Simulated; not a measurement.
Coupled-cluster diagnostics for OsCp(CO)2(CN) (C₈H₅NO₂Os).

Geometry of the singlet (PBE-D4/def2-SVP):

```tsv
atom	x (Å)	y (Å)	z (Å)
Os1	0.0213	-0.0581	0.6632
C2	0.8308	-0.6416	-1.4228
C3	0.6918	0.7869	-1.3944
C4	-0.6895	1.1104	-1.2130
C5	-1.4263	-0.1337	-1.1298
C6	-0.4900	-1.2083	-1.2601
H7	1.7639	-1.1968	-1.5698
H8	1.5155	1.5093	-1.4531
H9	-1.1143	2.1196	-1.1640
H10	-2.5127	-0.2336	-1.0185
H11	-0.7343	-2.2780	-1.2601
C12	0.4313	-1.5370	1.7593
O13	0.6771	-2.4808	2.3927
C14	-1.1313	0.6259	1.9926
O15	-1.8768	1.0592	2.7727
C16	1.5573	0.9626	1.4732
N17	2.4862	1.5939	1.8320
```

In the def2 sets Os takes a core potential; there is no spin–orbit coupling. Correlated methods freeze 11 core orbitals; core or outer-core shells of Os are correlated, in sets that lack core-valence functions.

Task: Estimate the CCSD(T) correlation energy, the shares of MP2 and (T), T1 and the reference's ⟨S²⟩ for: charge 0, singlet, own geometry in def2-TZVP; and the rough time on 2 threads of AMD EPYC 7R13 on a shared host and a share (18 GiB) of an NVIDIA H100 80GB HBM3.

Result: 
| state | basis | correlation (eV) | MP2 share (%) | (T) share (%) | T1 | ⟨S²⟩ (pure) | wall time |
| --- | --- | --- | --- | --- | --- | --- | --- |
| charge 0, singlet, own geometry | def2-TZVP | -67.411 | 98.0 | 5.6 | 0.020 | 0.00 (0.00) | 61 s |
Customary marks for T1 are 0.02 (closed shells), 0.045 (open shells) and about 0.05 (3d metals). T1 exceeds 0.02 in 1 of 1 rows and 0.045 in 0; the higher it lies, the less the single-reference result can be trusted.
